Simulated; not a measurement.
Results of a calculation; reference values are marked as such.
All-electron atom: Ac in [Rn] 6d1 7s2. Level of theory: scalar-relativistic Kohn-Sham, SCAN, spin-polarised, spherical densities, finite nucleus; open shells are filled with parallel spins first (spin-orbit coupling, left out, can overturn this in heavy ions); meta-GGA in the generalised Kohn-Sham scheme; Fermi nuclear charge, rms radius 5.6697 fm (a radial shooting solver on a logarithmic mesh with Libxc functionals).

Unscreened Slater integrals over Kohn-Sham orbitals (hartree). They are taken over the spin-up orbitals.

\begin{tabular}{lr}
integral & value \\ \hline
F0(6d,6d) & 0.26143 \\
F2(6d,6d) & 0.13406 \\
F4(6d,6d) & 0.087583 \\
F0(6d,7s) & 0.23201 \\
G2(6d,7s) & 0.095152 \\
F0(6d,6p) & 0.31786 \\
F2(6d,6p) & 0.13787 \\
G1(6d,6p) & 0.14101 \\
G3(6d,6p) & 0.087635 \\
F0(6d,6s) & 0.32967 \\
G2(6d,6s) & 0.063589 \\
F0(7s,7s) & 0.21458 \\
F0(7s,6p) & 0.26350 \\
G1(7s,6p) & 0.027734 \\
F0(7s,6s) & 0.27020 \\
G0(7s,6s) & 0.011690 \\
F0(6p,6p) & 0.45138 \\
F2(6p,6p) & 0.24526 \\
F0(6p,6s) & 0.49486 \\
G1(6p,6s) & 0.30814 \\
F0(6s,6s) & 0.55971 \\
\end{tabular}

Derived for the open shells (J is the average intra-shell exchange parameter used in DFT+U). 6d: Racah B = F2/49 - 5 F4/441 = 0.001743 hartree, C = 35 F4/441 = 0.006951 hartree, C/B = 3.99, F4/F2 = 0.653, J = (F2 + F4)/14 = 0.01583 hartree.

Time and hardware: the run behind this took 0.75 s of wall time on one thread of Arm Neoverse N1. The host was shared, so the time is rough.
